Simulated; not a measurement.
**Match the barriers**

Saddle point of CH₆O₂Si, closed shell (CH₄OSi ([O][CH][SiH3]) + H₂O → CH₄OSi ([OH][CH][SiH2]) + H₂O; bonds formed: H1–O7, O5–H6; bonds broken: H1–Si2, H6–O7), PBE0-D4/def2-TZVP structure:

```json
{"atom": "H1", "x (Å)": "-0.4245", "y (Å)": "1.1189", "z (Å)": "0.7387"}
{"atom": "Si2", "x (Å)": "1.2471", "y (Å)": "0.4226", "z (Å)": "0.1100"}
{"atom": "C3", "x (Å)": "0.2777", "y (Å)": "-1.2214", "z (Å)": "-0.1541"}
{"atom": "H4", "x (Å)": "0.7537", "y (Å)": "-2.2158", "z (Å)": "-0.2268"}
{"atom": "O5", "x (Å)": "-0.9664", "y (Å)": "-1.2516", "z (Å)": "-0.2015"}
{"atom": "H6", "x (Å)": "-1.4263", "y (Å)": "-0.0872", "z (Å)": "0.1454"}
{"atom": "O7", "x (Å)": "-1.5442", "y (Å)": "0.9465", "z (Å)": "0.6068"}
{"atom": "H8", "x (Å)": "2.6351", "y (Å)": "-0.0616", "z (Å)": "0.3960"}
{"atom": "H9", "x (Å)": "1.2914", "y (Å)": "0.7699", "z (Å)": "-1.3571"}
{"atom": "H10", "x (Å)": "-1.8435", "y (Å)": "1.5797", "z (Å)": "-0.0573"}
```

Basis: def2-TZVPP, with def2-QZVPP for the basis limit; cores frozen in the correlated methods. Extrapolation: Hartree–Fock as exp(−7.88 √X), correlation as X^−2.97. Four methods, as single points on the PBE0-D4 structures, gave these electronic barriers from the start structure: 1.340, 1.597, 1.953, 2.657 eV.

The methods were, in alphabetical order, HF, MP2, PBE-D4, PBE0-D4. Which gave which? (A judgement: the text doesn't fix the answer.)

The calculation gives: PBE-D4 1.340; PBE0-D4 1.597; MP2 1.953; HF 2.657 eV. For comparison, CCSD(T) at an estimated basis limit (MP2 extrapolated from triple and quadruple zeta, plus CCSD(T) − MP2 in triple zeta) gives 1.964 eV.

No T1 diagnostic of these runs exceeds 0.018. The restricted Hartree–Fock reference is unstable towards an unrestricted one at one or more of these structures. A large double-excitation amplitude points to some diradical character; no triplet was computed.

Labels in which every atom is bracketed show which atoms are joined, not bond orders.

For scale, one of the runs: CCSD(T)/def2-TZVPP, 219 basis functions, launched by `dft run in.yaml --threads 4 --pin off --events-out ev --progress --plain --max-ram 9574MiB`. The run took 62 s on 4 CPU threads of an Arm Neoverse V2 (shared host), with 3.4 GiB of host memory at its peak.
